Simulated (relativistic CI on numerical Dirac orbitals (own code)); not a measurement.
**U5+: O4,5 absorption edge**

Computed with this model: Dirac-Coulomb-Breit CI, orbitals from a KLI potential per configuration, QED by a radiative potential, multiplet model of core-to-valence dipole absorption, unscaled Slater integrals; configurations [Rn] 5f → [Xe] 4f14 5d9 5f2 6s2 6p6; 80 K; Lorentzian 1 eV and Gaussian 0.3 eV FWHM. Energies are those of the free ion, without screening or charge transfer. The branching ratio is the share of the lower-energy edge in the whole absorption, uncertain by about 0.02 where the edges overlap. S is read from ⟨S²⟩ = S(S + 1).

free ion: ground-state S = 0.50, centroid 122.59 eV. Peaks (eV, height): 119.5 (92), 125.0 (74), 126.2 (100).

Strongest unbroadened transitions for free ion:

```tsv
Energy (eV)	Relative strength
99.29	0.3
100.08	0.3
100.15	0.3
100.81	0.4
101.17	1.3
101.73	0.4
101.94	1.6
103.01	1.8
103.17	1.5
103.88	0.4
107.18	0.7
107.57	1.6
109.75	0.4
119.41	100.0
124.92	65.1
125.95	17.7
126.39	88.4
126.72	2.4
```
